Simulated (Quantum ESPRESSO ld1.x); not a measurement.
Input (ld1.x (Quantum ESPRESSO 7.5)):

```
 &input
    atom='U',
    iswitch=1,
    rel=1,
    lsd=1,
    dft='PZ',
    config='[Xe] 4f14 5d5',
    verbosity='high',
    prefix='ld1',
    max_out_wfc=37,
    file_charge='ld1.rho',
 /
```

Command: `OMP_NUM_THREADS=1 ld1.x < ld1.in > ld1.out`

Output:

```
     Program LD1 v.7.5 starts

     --------------------------- All-electron run ----------------------------

     scalar relativistic calculation

     atomic number is 92.00
     dft =PZ   lsd =1 sic =0 latt =0  beta=0.20 tr2=1.0E-14
     Exchange-correlation= PZ
                           (   1   1   0   0   0   0   0)
     mesh =2141 r(mesh) =  99.30654 a.u. xmin = -8.00 dx = 0.00800
     1 Ry =  13.60569312 eV, c = 137.03599908

     n l     nl                  e(Ry)          e(Ha)          e(eV)
     1 0     1S 1( 1.00)   -8557.266411687   -4278.633205843-116427.5407691
     2 0     2S 1( 1.00)   -1624.091179347    -812.045589673 -22096.8861900
     2 1     2P 1( 3.00)   -1353.890009749    -676.945004875 -18420.6119949
     3 0     3S 1( 1.00)    -431.703232701    -215.851616351  -5873.6217043
     3 1     3P 1( 3.00)    -356.732775339    -178.366387669  -4853.5966682
     4 0     4S 1( 1.00)    -131.130541269     -65.565270634  -1784.1219036
     4 1     4P 1( 3.00)    -106.574759079     -53.287379540  -1450.0234667
     3 2     3D 1( 5.00)    -291.906857432    -145.953428716  -3971.5951227
     5 0     5S 1( 1.00)     -50.090372235     -25.045186118   -681.5142330
     5 1     5P 1( 3.00)     -42.025015183     -21.012507591   -571.7794601
     4 2     4D 1( 5.00)     -81.970524222     -40.985262111  -1115.2657977
     4 3     4F 1( 7.00)     -55.908698360     -27.954349180   -760.6765928
     5 2     5D 1( 5.00)     -33.319939924     -16.659969962   -453.3408775
     1 0     1S 2( 1.00)   -8557.262735013   -4278.631367506-116427.4907454
     2 0     2S 2( 1.00)   -1624.000157642    -812.000078821 -22095.6477766
     2 1     2P 2( 3.00)   -1353.809758695    -676.904879347 -18419.5201237
     3 0     3S 2( 1.00)    -431.652170778    -215.826085389  -5872.9269715
     3 1     3P 2( 3.00)    -356.679211842    -178.339605921  -4852.8678997
     4 0     4S 2( 1.00)    -131.040038105     -65.520019053  -1782.8905453
     4 1     4P 2( 3.00)    -106.483177672     -53.241588836  -1448.7774382
     3 2     3D 2( 5.00)    -291.833573021    -145.916786510  -3970.5980375
     5 0     5S 2( 1.00)     -49.689600638     -24.844800319   -676.0614577
     5 1     5P 2( 3.00)     -41.577480454     -20.788740227   -565.6904399
     4 2     4D 2( 5.00)     -81.864106785     -40.932053392  -1113.8179147
     4 3     4F 2( 7.00)     -55.795943441     -27.897971720   -759.1424840
     5 2     5D 2( 0.00)     -32.855054843     -16.427527421   -447.0157937

     final scf error:  5.6E-15 reached in  28 iterations

     Etot =  -55687.648973 Ry,  -27843.824487 Ha, -757669.062670 eV
     Total magnetization:    5.00 Bohr mag.

     Ekin =   65603.828882 Ry,   32801.914441 Ha,  892585.563465 eV
     Encl = -138956.730311 Ry,  -69478.365156 Ha,-1890602.629989 eV
     Eh   =   18550.975550 Ry,    9275.487775 Ha,  252398.880462 eV
     Exc  =    -885.723094 Ry,    -442.861547 Ha,  -12050.876608 eV

     normalization and overlap integrals

     s(1S/1S) =  1.000000  <r> =   0.0136  <r2> =    0.0003  r(max) =   0.0081
     s(1S/2S) = -0.054188
     s(1S/3S) = -0.023689
     s(1S/4S) = -0.012065
     s(1S/5S) = -0.006258
     s(2S/2S) =  1.000000  <r> =   0.0573  <r2> =    0.0039  r(max) =   0.0481
     s(2S/3S) = -0.015609
     s(2S/4S) = -0.007556
     s(2S/5S) = -0.003872
     s(2P/2P) =  1.000000  <r> =   0.0534  <r2> =    0.0035  r(max) =   0.0413
     s(2P/3P) = -0.011755
     s(2P/4P) = -0.005429
     s(2P/5P) = -0.002727
     s(3S/3S) =  1.000000  <r> =   0.1478  <r2> =    0.0250  r(max) =   0.1362
     s(3S/4S) = -0.005615
     s(3S/5S) = -0.002762
     s(3P/3P) =  1.000000  <r> =   0.1521  <r2> =    0.0269  r(max) =   0.1395
     s(3P/4P) = -0.004611
     s(3P/5P) = -0.002223
     s(4S/4S) =  1.000000  <r> =   0.3196  <r2> =    0.1152  r(max) =   0.3031
     s(4S/5S) = -0.002024
     s(4P/4P) =  1.000000  <r> =   0.3441  <r2> =    0.1344  r(max) =   0.3257
     s(4P/5P) = -0.001666
     s(3D/3D) =  1.000000  <r> =   0.1383  <r2> =    0.0223  r(max) =   0.1142
     s(3D/4D) = -0.003397
     s(3D/5D) = -0.001538
     s(5S/5S) =  1.000000  <r> =   0.6479  <r2> =    0.4678  r(max) =   0.6226
     s(5P/5P) =  1.000000  <r> =   0.7150  <r2> =    0.5709  r(max) =   0.6854
     s(4D/4D) =  1.000000  <r> =   0.3564  <r2> =    0.1460  r(max) =   0.3283
     s(4D/5D) = -0.001286
     s(4F/4F) =  1.000000  <r> =   0.3508  <r2> =    0.1436  r(max) =   0.2843
     s(5D/5D) =  1.000000  <r> =   0.7949  <r2> =    0.7094  r(max) =   0.7605
     s(1S/1S) =  1.000000  <r> =   0.0136  <r2> =    0.0003  r(max) =   0.0081
     s(1S/2S) = -0.054189
     s(1S/3S) = -0.023689
     s(1S/4S) = -0.012063
     s(1S/5S) = -0.006291
     s(2S/2S) =  1.000000  <r> =   0.0573  <r2> =    0.0039  r(max) =   0.0481
     s(2S/3S) = -0.015609
     s(2S/4S) = -0.007554
     s(2S/5S) = -0.003892
     s(2P/2P) =  1.000000  <r> =   0.0534  <r2> =    0.0035  r(max) =   0.0413
     s(2P/3P) = -0.011756
     s(2P/4P) = -0.005429
     s(2P/5P) = -0.002738
     s(3S/3S) =  1.000000  <r> =   0.1478  <r2> =    0.0250  r(max) =   0.1362
     s(3S/4S) = -0.005615
     s(3S/5S) = -0.002776
     s(3P/3P) =  1.000000  <r> =   0.1521  <r2> =    0.0268  r(max) =   0.1395
     s(3P/4P) = -0.004611
     s(3P/5P) = -0.002231
     s(4S/4S) =  1.000000  <r> =   0.3196  <r2> =    0.1152  r(max) =   0.3031
     s(4S/5S) = -0.002034
     s(4P/4P) =  1.000000  <r> =   0.3440  <r2> =    0.1343  r(max) =   0.3257
     s(4P/5P) = -0.001672
     s(3D/3D) =  1.000000  <r> =   0.1383  <r2> =    0.0223  r(max) =   0.1142
     s(3D/4D) = -0.003398
     s(3D/5D) = -0.001539
     s(5S/5S) =  1.000000  <r> =   0.6462  <r2> =    0.4655  r(max) =   0.6226
     s(5P/5P) =  1.000000  <r> =   0.7137  <r2> =    0.5692  r(max) =   0.6854
     s(4D/4D) =  1.000000  <r> =   0.3561  <r2> =    0.1457  r(max) =   0.3283
     s(4D/5D) = -0.001288
     s(4F/4F) =  1.000000  <r> =   0.3501  <r2> =    0.1430  r(max) =   0.2843
     s(5D/5D) =  1.000000  <r> =   0.7950  <r2> =    0.7102  r(max) =   0.7544

     ------------------------ End of All-electron run ------------------------
```

Run on one thread of a shared host, so times are rough (Intel(R) Xeon(R) Processor @ 2.60GHz): 0.8 s of CPU time, 0.94 s wall, 28 iterations on 2141 mesh points.
